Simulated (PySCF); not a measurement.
Compound: ZnMe2(NCMe)2, C6H12N2Zn (singlet state).
SMILES: `CC#[N]->[Zn]([CH3])([CH3])<-[N]#CC`

The closed-shell ground state was solved at several levels (PySCF, density fitting, gas phase, non-relativistic). Geometry: PBE0-D3(BJ)/def2-SVP; no solvent, vibrations or thermal averaging.

```csv
level,basis functions,HOMO (eV),LUMO (eV),gap (eV),dipole (D)
PBE0/pcSseg-1 (pcSseg-2 on Zn),269,-5.52,0.44,5.96,5.33
B3LYP/pcSseg-1 (pcSseg-2 on Zn),269,-5.28,0.17,5.45,5.31
CAM-B3LYP/def2-SVPD,290,-6.86,0.81,7.67,5.52
PBE/pcSseg-1 (pcSseg-2 on Zn),269,-4.38,-0.63,3.75,5.14
```

(1) What might PBE/pcJ-1 (pcSseg-1 on Zn) (381 basis functions) give for the same quantities?

(2) In the pcSseg-1 (pcSseg-2 on Zn) basis, how does the gap go with the fixed share of exact exchange?

(3) How far do the dipole and the HOMO energy spread over the levels?

Results:

(1) HOMO -4.37 eV, LUMO -0.63 eV, gap 3.74 eV, dipole 5.15 D.

(2) PBE (0 %) 3.75 eV; B3LYP (20 %) 5.45 eV; PBE0 (25 %) 5.96 eV. Each rise in the share widens the gap here.

(3) The dipole runs from 5.14 to 5.52 D (mean 5.29 D) and the HOMO from -6.86 to -4.37 eV.

Cost: 5 timed runs behind this (inputs of 21 atoms) took 33 s to 1.7 min of wall time each (median 48 s), on 2 threads of Intel Xeon Platinum 8488C. Of these: B3LYP/pcSseg-1 Zn:pcSseg-2 NMR shielding, 33 s; TDDFT CAM-B3LYP/def2-SVPD, 1.7 min. The times give a sense of scale, and aren't a controlled comparison. The hosts were shared with other jobs, which can slow a run.
